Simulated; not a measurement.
All-electron atom: Es+ in [Rn] 5f11 7s1.

All-electron calculation, Dirac Kohn-Sham, HCTH/407, spin-unpolarised, spherical densities, point nucleus; open shells fill j = l - 1/2 first. Program: a radial shooting solver on a logarithmic mesh with Libxc functionals.

Energy parts (eV):
part                       energy
total                  -925826.57
kinetic                1191256.73
electron-nucleus      -2442930.80
Hartree                 341293.30
exchange-correlation    -15445.80

Orbitals (lengths in bohr, moments of r in powers of bohr; <r^-3> diverges for s and p1/2; r(max) is where P^2 peaks):
orbital	occ.	eigenvalue (eV)	r(max)	<r^2>	<r^-3>
1s1/2	2	-138945.1	0.007037	0.0002105	-
2s1/2	2	-26719.96	0.04316	0.003064	-
2p1/2	2	-25815.51	0.03012	0.002076	-
2p3/2	4	-20259.28	0.04002	0.003233	46280
3s1/2	2	-6905.978	0.1224	0.01990	-
3p1/2	2	-6496.971	0.1128	0.01775	-
3p3/2	4	-5191.299	0.1323	0.02378	11860
3d3/2	4	-4567.761	0.1011	0.01766	2130
3d5/2	6	-4315.002	0.1061	0.01924	1565
4s1/2	2	-1837.249	0.2715	0.09086	-
4p1/2	2	-1649.458	0.2669	0.08982	-
4p3/2	4	-1296.066	0.3038	0.1157	3265
4d3/2	4	-1004.849	0.2904	0.1128	559.4
4d5/2	6	-941.7668	0.3006	0.1207	398.6
4f5/2	6	-557.4030	0.2511	0.1096	103.0
4f7/2	8	-539.9626	0.2555	0.1133	95.37
5s1/2	2	-425.1321	0.5533	0.3730	-
5p1/2	2	-348.3221	0.5652	0.3986	-
5p3/2	4	-257.4584	0.6392	0.5145	833.8
5d3/2	4	-146.3844	0.6775	0.6248	122.0
5d5/2	6	-132.9180	0.7007	0.6728	85.22
6s1/2	2	-64.9459	1.163	1.824	-
6p1/2	2	-42.3209	1.263	2.291	-
6p3/2	4	-28.4034	1.481	3.281	117.4
5f5/2	6	-12.5793	0.8370	1.568	11.35
5f7/2	5	-10.7650	0.8549	1.715	10.09
7s1/2	1	-9.4276	3.086	14.71	-

The highest occupied level is 7s1/2 at -9.428 eV. Summed over all electrons, <r^2> = 68.13 bohr^2, which gives a Langevin (diamagnetic) susceptibility term of -54 x 10^-6 cm^3/mol. For comparison, the ionisation energy in NIST's Atomic Spectra Database is 12.2 eV (semi-empirical). In exact Kohn-Sham theory the highest level is minus the ionisation energy, but local and semilocal functionals leave it too shallow, through self-interaction and a potential that decays too fast; potentials with the right tail come closer.

Beside tabulated values, note that spin-unpolarised runs miss the spin-polarisation part of the exchange energy of open shells.

The calculation behind this took 0.26 s on one thread (processor not recorded).
